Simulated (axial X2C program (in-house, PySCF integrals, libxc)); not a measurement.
## NaSg⁺: from the spin-free to the two-component result

All values were computed with an in-house relativistic program for diatomic molecules. Spin-free means the one-electron spin-free X2C Hamiltonian; two-component (2c) means X2C with spin–orbit coupling and atomic mean-field two-electron Coulomb and Gaunt terms, so the difference of the two also holds small scalar two-electron terms. Basis: Sg dyall-cv3z [15s16p12d9f4g], Na dyall-cv3z [9s8p5d2f] (cores contracted in-house); Gaussian nuclei, density fitting, unrestricted open shells. Masses: Sg 269 u (mass number), Na 22.990 u.

Spin-free state: M_S = 2, Λ = 2 (beyond evenly filled blocks: σα, π+α, π-α, δ+α); fragments Sg + Na+.

```csv
level,Re (Å),ωe (cm⁻¹),De (eV),μ (D)
PBE0,3.180,133.8,0.542,9.65
HF,3.271,123.8,0.462,10.10
MP2,3.249,129.0,0.535,n/a
CCSD,3.260,126.8,0.529,n/a
CCSD(T),3.265,126.3,0.541,n/a
r2SCAN,3.215,127.1,0.168,10.02
```

Correlated methods: 6 electrons correlated (number of frozen shells: Sg 6 s, 5 p, 3 d, 2 f; Na 2 s, 1 p), 366 virtual spin orbitals or spinors in MP2, 88 natural virtuals in coupled cluster.

Dipoles are positive if Na is the positive end and refer to the centre of mass.

Two-component determinant lowest at the distance of the search:

Ω = 0 (closed shell); fragments Sg + Na+.

```csv
level,Re (Å),ωe (cm⁻¹),De (eV),μ (D)
PBE0,3.222,128.2,0.586,9.83
HF,3.301,121.9,n/a,10.01
MP2,3.325,116.3,0.455,n/a
CCSD,3.321,117.5,0.448,n/a
CCSD(T),3.327,116.6,0.440,n/a
r2SCAN,3.260,123.1,n/a,10.12
```

Question: From the two tables, how do the constants change at the CCSD(T) level (2c against spin-free)?

Answer: At the CCSD(T) level Re goes up by 0.062 Å and ωe falls by 9.7 cm⁻¹; De changes by -0.101 eV. The two determinants differ in configuration, so these shifts compare two states and are not the spin–orbit effect on one state.

The state is one determinant whose occupation by symmetry is held fixed; it was picked as the lowest of a PBE0 search that is not exhaustive. Closed shells are restricted here (equal orbitals for both partners); the stretched side of such a curve lies too high. De is counted from the lowest determinant-based energies of the atoms at the same level, without counterpoise correction. De is not given where an atomic determinant may have missed its ground term or J level, or where the truncated virtual space spoils (T). Coupled cluster ran in a truncated set of natural virtual spinors; the MP2 energy of the rest was added. (T) has no such correction and the atoms are truncated less, which lowers De at CCSD(T) by a hundredth of an eV or more. Other states lie close and PBE0, whose exact exchange favours high spin, may order them wrongly; the determinant shown need not be the ground state. The nearest other spin-free determinant of the search, M_S = 2, Λ = 1, lies 0.03 eV up at the distance of the search. The 2c shell is closed although the spin-free state is open, so other pairings can mix in. Without a current term, density functionals place determinants with orbital angular momentum somewhat too high. The atomic limit has a lower orbital projection than the molecule and lies lower at mean-field level, so De may be about a tenth of an eV too small. With the outer-core shells frozen, correlated bond lengths of heavy atoms tend to come out a few hundredths of an ångström too long.

Cost: 10 timed runs behind this (inputs of 2 atoms) took 5.6 to 20 s of wall time each (median 6.6 s), on one thread (processor not recorded).
